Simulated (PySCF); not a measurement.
Screening by computed properties: pick the candidate that meets the target.

Species are written as SMILES; each is one conformer at its optimised geometry, gas phase (atoms past krypton carry core potentials, spin–orbit coupling is left out). Electronic properties by PySCF.

Dipoles, sizes and rotational constants follow the conformer. The torsions of the flexible species, by atom-mapped SMILES:
- `[CH3:1][CH2:2][c:3]1[cH:4][cH:5][cH:6][o:7]1`: C1–C2–C3–C4 -118°
- `[CH2:1]=[C:2]([F:3])[C:4](=[O:5])[OH:6]`: C1–C2–C4–O5 180°, H–O6–C4–C2 180°
- `[CH2:1]=[C:2]([O:3][C@H:4]([CH3:5])[F:6])[C:7]([CH3:8])=[O:9]`: C1–C2–O3–C4 -15°, C2–O3–C4–C5 -169°, C1–C2–C7–C8 -179°
- `[CH3:1][CH2:2][O:3][C:4]1=[C:5]([F:6])[CH2:7][O:8][CH2:9]1`: C1–C2–O3–C4 178°, C2–O3–C4–C5 0°
- `[SiH3:1][O:2][c:3]1[cH:4][cH:5][cH:6][s:7]1`: Si1–O2–C3–C4 171°
- `[F:1][C:2]([F:3])([F:4])[Si@H:5]([PH2:6])[NH:7][SiH3:8]`: F1–C2–Si5–P6 -56°, C2–Si5–N7–Si8 76°, H–P6–Si5–C2 -38°, H–P6–Si5–C2 55°
- `[O:1]=[C:2]([OH:3])[c:4]1[cH:5][cH:6][c:7]([SH:8])[cH:9][cH:10]1`: O1–C2–C4–C5 180°, H–O3–C2–O1 0°, H–S8–C7–C6 0°

The conformers of `CO[C@@H]1C=COC[C@H]1F` and `F[C@@]1(C2CC2)COCO1` aren't listed.

Question: Wanted: electronic spatial extent ⟨r²⟩ about the centre of nuclear charge below 600 bohr² (wB97X-D/def2-SVPD) and lowest triplet excitation (Tamm–Dancoff) below 5 eV (TDA wB97X-D/def2-SVPD), at PBE0-D3(BJ)/def2-SVP geometries. Which candidate meets both?
A. `c1ccoc1CC`
B. `FC(F)(F)[Si@H](P)N[SiH3]`
C. `CCOC1=C(F)COC1`
D. `C=C(O[C@H](C)F)C(C)=O`
E. `C[C@@H]1O[C@@H](F)C12COC2`
F. `C=C(F)C(=O)O`
G. `[SiH3]Oc1cccs1`

Answer: F. Computed values:
```csv
species,electronic spatial extent ⟨r²⟩ about the centre of nuclear charge,lowest triplet excitation (Tamm–Dancoff)
C=C(F)C(=O)O,513 bohr²,3.82 eV
c1ccoc1CC,773 bohr²,4.07 eV
C[C@@H]1O[C@@H](F)C12COC2,1106 bohr²,6.89 eV
[SiH3]Oc1cccs1,1164 bohr²,3.60 eV
CCOC1=C(F)COC1,1398 bohr²,4.54 eV
C=C(O[C@H](C)F)C(C)=O,1419 bohr²,3.40 eV
FC(F)(F)[Si@H](P)N[SiH3],1752 bohr²,5.86 eV
```

Question: Wanted: dipole moment above 2.2 D (wB97X-D/def2-SVPD) and static isotropic polarisability below 50 au (wB97X-D/def2-SVPD), at PBE0-D3(BJ)/def2-SVP geometries. Which candidate meets both?
A. `C=C(F)C(=O)O`
B. `O=C(O)c1ccc(S)cc1`
C. `CCc1ccco1`
D. `[CH3][SnH3]`
E. `FC(F)(F)[Si@H](P)N[SiH3]`
F. `C=C(O[C@H](C)F)C(C)=O`

Answer: A. Computed values:
```
                 species  dipole moment  static isotropic polarisability
               CCc1ccco1         0.56 D                          72.6 au
             [CH3][SnH3]         0.75 D                          56.7 au
FC(F)(F)[Si@H](P)N[SiH3]         1.94 D                         100.8 au
       O=C(O)c1ccc(S)cc1         2.48 D                         113.6 au
            C=C(F)C(=O)O         3.09 D                          46.0 au
   C=C(O[C@H](C)F)C(C)=O         3.57 D                          81.2 au
```

Question: Wanted: lowest singlet excitation between 6.3 eV and 6.5 eV (TDDFT wB97X-D/def2-SVPD) and vertical ionisation energy below 10 eV (ΔSCF wB97X-D/def2-SVPD), at PBE0-D3(BJ)/def2-SVP geometries. Which candidate meets both?
A. `N([SiH3])[Si@@H](P)C(F)(F)F`
B. `CO[C@@H]1C=COC[C@H]1F`
C. `F[C@@]1(C2CC2)COCO1`
D. `CCc1ccco1`
E. `C=C(O[C@H](C)F)C(C)=O`
F. `C=C(F)C(=O)O`
G. `C[C@@H]1O[C@@H](F)C12COC2`

Answer: A. Computed values:
```csv
species,lowest singlet excitation,vertical ionisation energy
C=C(O[C@H](C)F)C(C)=O,4.00 eV,9.48 eV
C=C(F)C(=O)O,5.21 eV,10.71 eV
CCc1ccco1,6.12 eV,8.35 eV
N([SiH3])[Si@@H](P)C(F)(F)F,6.38 eV,9.71 eV
CO[C@@H]1C=COC[C@H]1F,6.55 eV,8.87 eV
C[C@@H]1O[C@@H](F)C12COC2,7.17 eV,9.95 eV
F[C@@]1(C2CC2)COCO1,7.89 eV,10.15 eV
```

Question: Wanted: HOMO energy above -9 eV (wB97X-D/def2-SVPD) and smallest rotational constant above 1.3 GHz (PBE0-D3(BJ)/def2-SVP), at PBE0-D3(BJ)/def2-SVP geometries. Which candidate meets both?
A. `C=C(F)C(=O)O`
B. `[SiH3]Oc1cccs1`
C. `FC(F)(F)[Si@H](P)N[SiH3]`
D. `CCc1ccco1`
E. `C=C(O[C@H](C)F)C(C)=O`
F. `O=C(O)c1ccc(S)cc1`

Answer: D. Computed values:
| species | HOMO energy | smallest rotational constant |
| --- | --- | --- |
| C=C(F)C(=O)O | -10.21 eV | 2.196 GHz |
| FC(F)(F)[Si@H](P)N[SiH3] | -9.58 eV | 0.663 GHz |
| C=C(O[C@H](C)F)C(C)=O | -9.29 eV | 0.794 GHz |
| O=C(O)c1ccc(S)cc1 | -8.50 eV | 0.489 GHz |
| CCc1ccco1 | -8.15 eV | 1.657 GHz |
| [SiH3]Oc1cccs1 | -8.04 eV | 0.977 GHz |

Wall-clock times: TDDFT wB97X-D/def2-SVPD (11 runs, 8 to 18 atoms), 19 s to 18 min each; PBE0-D3(BJ)/def2-SVP geometry optimisation (6 runs, 9 to 18 atoms), 27 s to 7.8 min each. They ran on one thread of various Arm Neoverse and Intel Xeon processors (where recorded). This isn't a like-for-like benchmark. Some hosts were shared, so the times are rough.
